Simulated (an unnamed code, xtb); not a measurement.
One start relaxed at several levels (xtb for GFN2-xTB, else the unnamed code in def2-TZVP; the unnamed code runs restricted): Ge2H10Si2, drawn as [SiH3][GeH]([SiH3])[GeH3].

```xyz
14

Si     0.7631     1.3925    -1.5096
Ge     1.2705    -1.6820     0.7243
Si    -1.8768     0.4877     1.0200
Ge    -0.3264    -0.3608    -0.4697
H     -0.2169     2.2134    -2.2359
H      1.4372     2.2141    -0.4935
H      1.7583     0.8587    -2.4511
H      2.3190    -2.2428    -0.2699
H      0.5418    -2.8520     1.4330
H      1.9778    -0.7945     1.7798
H     -2.8541     1.3095     0.2911
H     -1.1851     1.3153     2.0192
H     -2.5660    -0.6235     1.6924
H     -1.0424    -1.2358    -1.5299
```
Charge 0, spin multiplicity 1.

Bonds are judged by distance (1.2 times the sum of covalent radii, 1.32 for bridging hydrogen, 1.5 where pieces are held stiffly; atoms across a flat four-ring of two O, N, S or halogen bridges, and doubly bridged s-block atoms, are not joined).

```
level     first stationary point  lowering from it (kcal/mol)  final structure  point group  Ge–Ge bonds (Å)  Ge–Si bonds (Å)  Ge–H bonds (Å)  lowest mode (cm⁻¹)  rough cost (core-s, shared machine)
--------  ----------------------  ---------------------------  ---------------  -----------  ---------------  ---------------  --------------  ------------------  -----------------------------------
GFN2-xTB                 minimum                          0.0       same bonds           Cs            2.406            2.359  1.506 to 1.534                  34                                    -
PBE                      minimum                          0.0       same bonds           Cs            2.445            2.394  1.548 to 1.555                  62                                  800
PBE0                     minimum                          0.0       same bonds           Cs       (withheld)       (withheld)      (withheld)                  64                                 2000
```

Q: Estimate the withheld PBE0 entries.

A: 
- PBE0, Ge–Ge bonds (Å): 2.430
- PBE0, Ge–Si bonds (Å): 2.382
- PBE0, Ge–H bonds (Å): 1.538 to 1.544
